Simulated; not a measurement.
Reactions of C$_{2}$H$_{4}$AlN (`C=C=[N][AlH2]`).

Program: an electronic-structure code. Geometries: PBE0-D4/def2-TZVP. ΔE: electronic, gas phase. CCSD(T)/CBS adds triple-zeta CCSD(T) − MP2 to the extrapolated MP2 energy (def2 sets, frozen cores). This one scheme is used for every species. Double bonds are as drawn, so ΔE can hold a change between cis and trans. def2 core potentials past Kr. For Br, Ge, Sn outer-core shells are correlated without core-valence functions, which leaves a few kJ/mol of doubt a bond. Scalar relativity is left out up to krypton. Each species was taken in one conformer, which may not be the lowest. Close contacts that the SMILES don't draw, and that count in the energies: S···Al 2.54 Å in `[AlH2][O]CS`.

```
                                                                   reaction  MP2/CBS(def2) (kJ/mol)  HF/CBS(def2) (kJ/mol)
               `C=C=[N][AlH2]` + `[AlH2][SH]` → `[AlH2][S][AlH2]` + `C=C=N`                       0                     10
                     `C=C=[N][AlH2]` + `BCBN` → `B[CH]([AlH2])BN` + `C=C=N`                      70                    111
     `C=C=[N][AlH2]` + `N[SiH2][GeH3]` → `[AlH2][NH][SiH2][GeH3]` + `C=C=N`                      17                     24
                       `C=C=[N][AlH2]` + `CBCO` → `OC[BH][AlH2]` + `C=C=NC`                     242                    235
               `C=C=[N][AlH2]` + `[SH][SnH3]` → `[AlH2][S][SnH3]` + `C=C=N`                      -8                      6
`C=C=[N][AlH2]` + `BO[SiH](O)[SiH3]` → `O[SiH]([SiH3])[O][AlH2]` + `BN=C=C`                     -26                    -20
                          `C=C=[N][AlH2]` + `OCS` → `[AlH2][O]CS` + `C=C=N`                     -39                    -22
 `C=C=[N][AlH2]` + `FC[SiH2][SiH3]` → `F[CH]([AlH2])[SiH2][SiH3]` + `C=C=N`                     140                    159
          `C=C=[N][AlH2]` + `C/C=C(\C)Br` → `C/C=[C](\[AlH2])Br` + `C=C=NC`                     149                    147
                `C=C=[N][AlH2]` + `BC[SiH2]S` → `[AlH2][SiH2]S` + `BCN=C=C`                     221                    209
```

Question: Give the CCSD(T)/CBS values in the same order. (Estimate.)

Answer: Computed: -4, 65, 10, 227, -11, -28, -44, 132, 140, 205 kJ/mol.

Largest T1 diagnostic: 0.017, for `BN=C=C`.

Wall-clock times of runs on species here (5 to 13 atoms): PBE0-D4/def2-TZVP relaxation (25 runs), 5.5 s to 1.7 min each; PBE0-D4/def2-TZVP vibrational analysis (19 runs), 15 s to 3.9 min each. They ran on 2 to 4 threads of various AMD EPYC, Arm Neoverse and Intel Xeon processors (where recorded). Some hosts were shared with other jobs. The program was a development build.
